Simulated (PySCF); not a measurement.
The PySCF input:
```python
from pyscf import gto, scf, dft

mol = gto.Mole()
mol.atom = '''
    N    -0.000889    0.002201    0.110024
    H     0.015877    0.938466   -0.275490
    H     0.812490   -0.488757   -0.240501
    H    -0.822147   -0.465118   -0.254176
'''
mol.basis = 'def2-tzvp'
mol.charge = 0
mol.spin = 0
mol.verbose = 4
mol.build()

mf = dft.RKS(mol)
mf.xc = 'r2scan'
mf.kernel()
mf.analyze()
```

What does this run give for the number of basis functions, dipole moment, HOMO-LUMO gap, total energy, nuclear repulsion energy?


```yaml
number_of_basis_functions: 49
dipole_moment: 1.66 D
HOMO-LUMO gap: 7.48 eV
total_energy: -56.545593 Ha
nuclear_repulsion_energy: 11.9448 Eh
```
